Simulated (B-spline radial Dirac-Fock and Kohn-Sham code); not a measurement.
Bk⁷⁸⁺: scattering cross sections and density moments

System: Bk⁷⁸⁺, configuration [Ar] 3d1.

The run's input, task.json:

```json
{"items": [{
  "Z": 97,
  "q": 78,
  "cfg": [[1, 0, 2], [2, 0, 2], [2, 1, 6], [3, 0, 2], [3, 1, 6], [3, 2, 1]],
  "A": 247,
  "rrms": 5.8153,
  "do": ["scatter"],
  "s": [0.0, 0.05, 0.1, 0.15, 0.2, 0.25, 0.3, 0.35, 0.4, 0.45, 0.5, 0.6, 0.7, 0.8, 0.9, 1.0, 1.1, 1.2, 1.4, 1.6, 1.8, 2.0, 2.5, 3.0, 3.5, 4.0, 5.0, 6.0],
  "pz": [0, 0.1, 0.14, 0.2, 0.28, 0.4, 0.57, 0.8, 1.1, 1.6, 2.3, 3.2, 4.5, 6.4, 9.0, 13.0, 18.0, 26.0, 36.0, 51.0, 72.0],
  "hv_scatter": [1000, 5000, 10000, 17479.3, 50000, 100000, 500000, 1000000]
}]}
```

Command: `python xray_run.py task.json out`

These are calculated numbers from a radial B-spline solver; the model is relativistic Hartree-Fock (Dirac-Fock) wave functions, averaged over the configuration.

| Property | Result |
| --- | --- |
| Sum of ⟨r⟩ | 1.583 bohr |
| Sum of ⟨r²⟩ | 0.1996 bohr² |
| Sum of ⟨1/r⟩ | 611.68 per bohr |
| Langevin diamagnetic susceptibility | -0.158 × 10⁻⁶ cm³/mol |
| Lamb shielding (α²/3)Σ⟨1/r⟩ | 10860 ppm |

Coherent scattering is the Thomson cross section weighted by f₀², without anomalous dispersion; incoherent scattering is Klein-Nishina weighted by S. The Lamb formula is the non-relativistic shielding expression. Electron correlation is left out. A dash stands where the photon energy is too low for the impulse approximation behind that column.

```
hν (keV)  coherent (b)  incoherent (b)  incoherent per electron (b)
       1         240.0               –                            –
       5         237.2               –                            –
      10         228.6               –                            –
 17.4793         207.8               –                            –
      50         106.2               –                            –
     100         47.56           5.030                        0.265
     500         3.658           4.898                        0.258
    1000         1.018           3.818                        0.201
```

Incoherent scattering overtakes coherent scattering between 100 and 500 keV.
